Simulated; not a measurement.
Results at the PBE0-D4/def2-TZVP geometry: LUMO energy (PBE/def2-TZVPP) -0.17 eV; LUMO energy (PBE0/def2-TZVPP) 0.69 eV; size of the dipole moment (ωB97M-V/def2-TZVPP) 1.85 D.

Each molecule was computed in one conformer, which needn't be the lowest.

**Question.** Which molecule gave them?
A. `O[CH2][GeH3]`
B. `[AsH2]/C=C1/CO1`
C. `O[AsH][GeH3]`
D. `[CH3][AlH][SiH2][SbH2]`

**Answer.** A. The others give `O[AsH][GeH3]`: -1.62, -0.75, 1.04; `[CH3][AlH][SiH2][SbH2]`: -1.98, -1.23, 0.81; `[AsH2]/C=C1/CO1`: -0.72, 0.23, 2.38.

Wall-clock times of runs on species here: PBE0-D4/def2-TZVP vibrational analysis (4 runs), 52 s to 3.7 min each. They ran on 2 to 4 threads of AMD EPYC 9R45 or Arm Neoverse V1 (where recorded). Some shared hosts; development build.
